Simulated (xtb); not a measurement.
xtb input:

```bash
xtb mol.xyz --gfn 2 --sp --chrg -1 --uhf 2
```
mol.xyz:
```
2

Ge    -0.00000000    -0.00000000    -0.38851526
F      0.00000000     0.00000000     1.38138759
```

**Question.** Which total energy does the run end on?

**Answer.** -6.73913 Eh (GFN2-xTB).
